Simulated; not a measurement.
C4H6F2Ge, SMILES `C=[CH][Ge]([F])([F])[CH]=C`, relaxed with RKS PBE-D4/def2-SVP in the Gaussian-basis code of the program from a rough embedded geometry. The force threshold is 0.03 eV/Å; the program also tests the step.

Charge 0, multiplicity 1.

Start:

```xyz
13

C     1.149    0.504    1.851
C     0.210    1.082    1.118
Ge   -1.153    0.074    0.191
F    -2.115   -0.755    1.329
F    -2.208    1.236   -0.645
C    -0.369   -1.088   -1.097
C     0.400   -0.587   -2.067
H     1.138   -0.603    1.857
H     1.870    1.008    2.339
H     0.196    2.170    1.068
H    -0.555   -2.162   -0.985
H     0.573    0.469   -2.160
H     0.865   -1.347   -2.798
```

(1) How much energy does the relaxation release, and in how many steps? (Estimate.)

(2) Which bonds change most? (Estimate.)

(3) Give the relaxed structure. (Best estimate.)

## Answers

(1) Computed: 12.27 kcal/mol, in 9 steps.

(2) The program gave: C1–H9 from 1.006 to 1.104 Å; Ge3–F4 from 1.705 to 1.757 Å; C7–H13 from 1.153 to 1.104 Å; Ge3–C6 from 1.904 to 1.935 Å.

(3) The program gave:
```xyz
13

C     1.284    0.624    1.504
C     0.055    1.109    1.250
Ge   -1.233    0.122    0.197
F    -2.284   -0.826    1.238
F    -2.344    1.290   -0.503
C    -0.545   -1.062   -1.170
C     0.615   -0.813   -1.806
H     1.611   -0.359    1.124
H     2.016    1.184    2.110
H    -0.258    2.092    1.641
H    -1.144   -1.956   -1.416
H     1.223    0.079   -1.577
H     1.004   -1.485   -2.591
```
